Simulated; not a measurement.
Reactions of `C[O][GeH]([F])[O]C`.

Gas-phase electronic energies from the program, PBE0-D4/def2-TZVP geometries. CBS: MP2 limit from def2 TZ/QZ plus the TZ coupled-cluster correction, frozen cores. This one scheme is used for every species. Double bonds are as drawn, so ΔE can hold a change between cis and trans. Functionals use def2-TZVPP. Elements past krypton have def2 core potentials. For Ge, Se, Sn, Zr outer-core shells are correlated without core-valence functions, which leaves a few kJ/mol of doubt a bond. Scalar relativity is left out up to krypton. One conformer a species, not always the lowest.

```json
{"reaction": "`C[O][GeH]([F])[O]C` + `[SH][SnH2][SeH]` → `C[O][GeH]([F])[SeH]` + `C[O][SnH2][SH]`", "HF/CBS(def2) (eV)": "0.66", "ωB97X-V (eV)": "0.48"}
{"reaction": "`C[O][GeH]([F])[O]C` + `C/C=C(\\F)[SeH]` → `C[O][GeH]([F])[SeH]` + `C/C=C(\\F)OC`", "HF/CBS(def2) (eV)": "-0.25", "ωB97X-V (eV)": "-0.28"}
{"reaction": "`C[O][GeH]([F])[O]C` + `OCC(O)O` → `C[O][GeH]([OH])[O]C` + `OC(O)CF`", "HF/CBS(def2) (eV)": "0.43", "ωB97X-V (eV)": "0.43"}
{"reaction": "`C[O][GeH]([F])[O]C` + HCl → `C[O][GeH]([F])[Cl]` + CH₃OH", "HF/CBS(def2) (eV)": "-0.31", "ωB97X-V (eV)": "-0.27"}
{"reaction": "`C[O][GeH]([F])[O]C` + `C=CCC(F)Cl` → `C=C[CH2][Ge]([F])([O]C)[O]C` + `FCCl`", "HF/CBS(def2) (eV)": "-0.18", "ωB97X-V (eV)": "-0.21"}
{"reaction": "`C[O][GeH]([F])[O]C` + `[CH3][Al]([OH])[F]` → `C[O][Al]([CH3])[F]` + `C[O][GeH]([OH])[F]`", "HF/CBS(def2) (eV)": "-0.01", "ωB97X-V (eV)": "0.02"}
{"reaction": "`C[O][GeH]([F])[O]C` + `OCS[SiH3]` → `COCS[SiH3]` + `C[O][GeH]([OH])[F]`", "HF/CBS(def2) (eV)": "-0.20", "ωB97X-V (eV)": "-0.26"}
{"reaction": "`C[O][GeH]([F])[O]C` + `S[SiH2]S` → `CS[SiH2]S` + `C[O][GeH]([OH])[F]`", "HF/CBS(def2) (eV)": "-0.39", "ωB97X-V (eV)": "-0.50"}
{"reaction": "`C[O][GeH]([F])[O]C` + `CC(C)[NH][Zr]([Cl])([Cl])[Cl]` → `C[O][GeH]([NH]C(C)C)[O]C` + `[F][Zr]([Cl])([Cl])[Cl]`", "HF/CBS(def2) (eV)": "-0.24", "ωB97X-V (eV)": "-0.29"}
{"reaction": "`C[O][GeH]([F])[O]C` + `[OH][Ge]([F])([Cl])[Cl]` → `C[O][GeH]([F])[F]` + `C[O][Ge]([OH])([Cl])[Cl]`", "HF/CBS(def2) (eV)": "-0.11", "ωB97X-V (eV)": "-0.12"}
```

(1) Give the CCSD(T)/CBS values in the same order. (Best estimate.)

Largest T1 diagnostic: 0.016, for `[F][Zr]([Cl])([Cl])[Cl]`.

Answers

(1) Computed: 0.50, -0.20, 0.43, -0.26, -0.26, 0.04, -0.26, -0.55, -0.21, -0.13 eV.

Wall-clock times of runs on species here (2 to 24 atoms): PBE0-D4/def2-TZVPP single point (28 runs), 0.2 to 8.5 s each on 2 to 6 threads, plus one NVIDIA H100 GPU for 6 of the runs; wB97X-V/def2-TZVPP single point (28 runs), 0.6 to 18 s each on 2 to 6 threads, plus one NVIDIA H100 GPU for 6 of the runs; CCSD(T)/def2-TZVPP single point (28 runs), 0.25 s to 6.4 min each on 2 to 6 threads, plus one NVIDIA H100 GPU for 9 of the runs; PBE0-D4/def2-TZVP vibrational analysis (15 runs), 1.5 s to 4 min each on 2 to 4 threads, plus one NVIDIA H100 GPU for one of the runs. They ran on various AMD EPYC and Arm Neoverse processors (where recorded). Some hosts and some GPUs were shared with other jobs. The program was a development build.
